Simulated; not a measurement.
Species: Rb24+. Configuration: [Ne] 3s2 4p1 (not the ground configuration).

All-electron calculation, non-relativistic Kohn-Sham, PBEsol, spin-unpolarised, spherical densities, point nucleus; relativity is left out, which matters for an element this heavy. Program: a radial shooting solver on a logarithmic mesh with Libxc functionals.

Energy parts (eV):
total: -69144.696
kinetic: 69128.436
electron-nucleus: -148257.780
Hartree: 11670.388
exchange-correlation: -1685.741

Orbitals (lengths in bohr, moments of r in powers of bohr; r(90%) holds 90 % of the orbital's charge):
| orbital | occ. | eigenvalue (eV) | r(90%) | <r^4> | <r> | <r^2> |
|---|---|---|---|---|---|---|
| 1s | 2 | -15886.15 | 0.0735 | 0.00001321 | 0.04129 | 0.002282 |
| 2s | 2 | -3037.444 | 0.275 | 0.002396 | 0.1793 | 0.03770 |
| 2p | 6 | -2872.261 | 0.249 | 0.001614 | 0.1540 | 0.02881 |
| 3s | 2 | -1163.380 | 0.637 | 0.07045 | 0.4402 | 0.2200 |
| 4p | 1 | -584.0173 | 1.16 | 0.8036 | 0.8201 | 0.7611 |

The highest occupied level is 4p at -584.02 eV. The electron density at the nucleus is 3.534e+04 e/bohr^3.

Run on one thread of a shared host, so times are rough (Arm Neoverse N1): 0.07 s of CPU time, 0.07 s wall, 13 iterations on 2476 mesh points.
